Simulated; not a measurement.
Spin polarisation of the 5f3 shell in U. Start: [Rn] 5f(up 1.5, down 1.5) 6d(up 0.5, down 0.5) 7s2; electrons of 5f are moved from spin down to spin up, other shells keep equal spins. Method: non-relativistic Kohn-Sham, PBEsol, spin-polarised, spherical densities, point nucleus; computed with a radial shooting solver on a logarithmic mesh with Libxc functionals.

moment (Bohr magnetons)  E - E(0) (eV)  e(5f up) (eV)  e(5f down) (eV)  7s down minus up (eV)  6d down minus up (eV)  6p down minus up (eV)
0                                0.000         -9.855           -9.855                  0.000                 0.000                  0.000
0.75                            -0.082        -10.068           -9.629                  0.024                  0.102                  0.267
1.5                             -0.329        -10.268           -9.390                  0.048                  0.204                  0.535
2.25                            -0.741        -10.456           -9.137                  0.073                  0.307                  0.804
3                               -1.319        -10.631           -8.871                  0.097                  0.410                  1.074

At moment 3 the spin-polarisation energy is -1.319 eV and the 5f exchange splitting 1.760 eV, that is 0.587 eV per Bohr magneton; E = -I m^2/4 would give I = 0.586 eV.

Run times: 5 timed runs behind this needed 0.36 to 0.37 s of wall time each (median 0.36 s), on one thread (processor not recorded).
